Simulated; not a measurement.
Reactions of `[OH][GaH][GaH2]`.

Isolated molecules relaxed with PBE0-D4/def2-TZVP; ΔE leaves out vibrations. CBS: MP2 limit from def2 TZ/QZ plus the TZ coupled-cluster correction, frozen cores. This one scheme is used for every species. Double bonds are as drawn, so ΔE can hold a change between cis and trans. Functionals use def2-TZVPP. For Br, Ga, Ge, Se outer-core shells are correlated without core-valence functions, which leaves a few kJ/mol of doubt a bond. Scalar relativity is left out up to krypton. One conformer a species, not always the lowest. Close contacts that the SMILES don't draw, and that count in the energies: Ga···O 2.20 Å in `O[Si](O)(O)[O][GaH2]`.

```tsv
reaction	MP2/CBS(def2) (kcal/mol)	ωB97M-V (kcal/mol)	r2SCAN-D4 (kcal/mol)	PBE0-D4 (kcal/mol)	CCSD(T)/CBS(def2) (kcal/mol)
`[OH][GaH][GaH2]` + `N#[C][GeH3]` → `N#[C][GaH][OH]` + `[GaH2][GeH3]`	-4.5	-4.3	-4.7	-4.2	-4.2
`[OH][GaH][GaH2]` + `N#C[SiH3]` → `[SiH3][GaH2]` + `N#[C][GaH][OH]`	4.7	4.2	3.8	3.6	4.2
`[OH][GaH][GaH2]` + `C/N=C(\C)O` → `[OH][GaH][OH]` + `C/N=[C](\C)[GaH2]`	-6.1	-0.3	0.2	2.0	-4.0
`[OH][GaH][GaH2]` + `C/C=C\[S][AlH2]` → `C/[C]([GaH2])=C\[S][AlH2]` + `[OH][GaH2]`	8.3	11.0	10.9	11.8	9.7
`[OH][GaH][GaH2]` + `O[SiH2]O[Si](O)(O)O` → `O[Si](O)(O)[O][GaH2]` + `O[SiH2][GaH][OH]`	15.3	15.4	13.5	14.4	15.4
`[OH][GaH][GaH2]` + `OB[CH2][AlH2]` → `[OH][GaH][CH2][AlH2]` + `O[BH][GaH2]`	17.8	19.8	20.0	20.2	17.9
`[OH][GaH][GaH2]` + `[CH3][AlH][Br]` → `[CH3][Al]([GaH2])[Br]` + `[OH][GaH2]`	3.9	3.7	2.9	2.5	3.5
`[OH][GaH][GaH2]` + H₂O → `[OH][GaH][OH]` + `[GaH3]`	-5.7	-5.7	-5.9	-3.1	-4.4
`[OH][GaH][GaH2]` + `C[SeH]` → `C[Se][GaH2]` + `[OH][GaH2]`	-19.8	-17.5	-18.6	-17.3	-18.0
`[OH][GaH][GaH2]` + `N=CO` → `O/C=[N]/[GaH2]` + `[OH][GaH2]`	-1.1	0.8	0.0	2.2	0.8
```

Largest T1 diagnostic: 0.016, for `O/C=[N]/[GaH2]`.

Wall-clock times of runs on species here (3 to 14 atoms): PBE0-D4/def2-TZVPP single point (26 runs), 0.2 to 14 s each on 2 to 4 threads, plus one NVIDIA H100 GPU for 4 of the runs; PBE0-D4/def2-TZVP vibrational analysis (22 runs), 0.8 s to 2.8 min each on 2 to 4 threads, plus one NVIDIA H100 GPU for 4 of the runs. They ran on various AMD EPYC, Arm Neoverse and Intel Xeon processors (where recorded). Some hosts and some GPUs were shared, so the times are rough. The program was a development build.
